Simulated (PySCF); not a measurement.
Magnetic shielding above rings: a mixed set.

Definitions: NICS(0) = −σiso at the ring centroid; NICS(1) = −σiso and NICS(1)zz = −σzz at ±1 Å along the ring normal z. Level: GIAO PBE0/pcSseg-1 (PySCF, non-relativistic, gas phase) on the GFN2-xTB geometries, one conformer each. Atom numbers follow the mapped SMILES.

Question: Order these rings by mean NICS(1)zz, lowest (most negative) first (ppm).
A. ring C2–C3–C4–C5–C11–C12 in `[Cl:1][c:2]1[cH:3][cH:4][c:5](-[n:6]2[n:7][cH:8][cH:9][n:10]2)[cH:11][cH:12]1`
B. ring C2–C3–C4–C6–C7–C9 in `[CH3:1][c:2]1[cH:3][c:4]([NH2:5])[cH:6][c:7]([F:8])[cH:9]1`
C. ring Si3–Si7–C8–Si9 in `[N:1]#[C:2][Si:3]1([C:4](=[O:5])[OH:6])[SiH2:7][CH2:8][SiH2:9]1`
D. ring C4–N5–C6–C7–S9 in `[CH3:1][O:2][CH2:3][c:4]1[n:5][cH:6][c:7]([O-:8])[s:9]1` (charge -1)
E. ring C3–N4–C5–C6–N7 in `[CH3:1][CH2:2][c:3]1[n:4][cH:5][cH:6][n:7]1[CH3:8]`
F. ring C3–C4–C5–C6–C7–C10 in `[F:1][CH2:2][c:3]1[cH:4][cH:5][cH:6][c:7]([O:8][SiH3:9])[cH:10]1`
G. ring P3–C5–C6–C7 in `[CH3:1][CH2:2][P:3]1(=[O:4])[CH2:5][CH2:6][CH2:7]1`

Answer: E (-28.6), F (-26.7), A (-24.1), B (-22.4), D (-15.2), G (0.1), C (6.5).

| SMILES | ring | NICS(0) | NICS(1) | NICS(1)zz | HOMA | rms pucker (Å) | ring atoms with four or more neighbours |
| --- | --- | --- | --- | --- | --- | --- | --- |
| CCc1nccn1C | 5-membered ring with 2 N; formal bonds all aromatic | -12.3 | -10.8 | -28.6 | 0.91 | 0.00 | 0 |
| FCc1cccc(O[SiH3])c1 | 6-membered carbocycle; formal bonds all aromatic | -9.3 | -10.9 | -26.7 | 1.00 | 0.00 | 0 |
| Clc1ccc(-n2nccn2)cc1 | 6-membered carbocycle; formal bonds all aromatic | -8.6 | -10.1 | -24.1 | 0.99 | 0.00 | 0 |
| Cc1cc(N)cc(F)c1 | 6-membered carbocycle; formal bonds all aromatic | -9.5 | -9.8 | -22.4 | 0.99 | 0.00 | 0 |
| COCc1ncc([O-])s1 | 5-membered ring with N and S; formal bonds all aromatic | -8.5 | -7.3 | -15.2 | 0.18 | 0.00 | 0 |
| CCP1(=O)CCC1 | 4-membered ring with P; formal bonds all single | -3.5 | -2.5 | 0.1 | – | 0.11 | 4 |
| N#C[Si]1(C(=O)O)[SiH2]C[SiH2]1 | 4-membered ring with 3 Si; formal bonds all single | 2.8 | -0.2 | 6.5 | – | 0.01 | 4 |

NICS(0) gives another order. The isotropic NICS(1) gives another order. Over the 5 rings with a HOMA value its correlation coefficient with NICS(1)zz is -0.85. HOMA uses Krygowski's 1993 parameters; it is left out where a ring has a four-coordinate atom, a triple bond, no multiple bond or a kind of bond without parameters. NICS(1) and NICS(1)zz are means over the two faces.

Cost: 7 timed runs behind this (PBE0/pcSseg-1 NMR shielding; inputs of 15 to 19 atoms) took 25 s to 1.8 min of wall time each (median 39 s), on one thread of various Arm Neoverse and Intel Xeon processors. The hosts were shared with other jobs, which can slow a run.
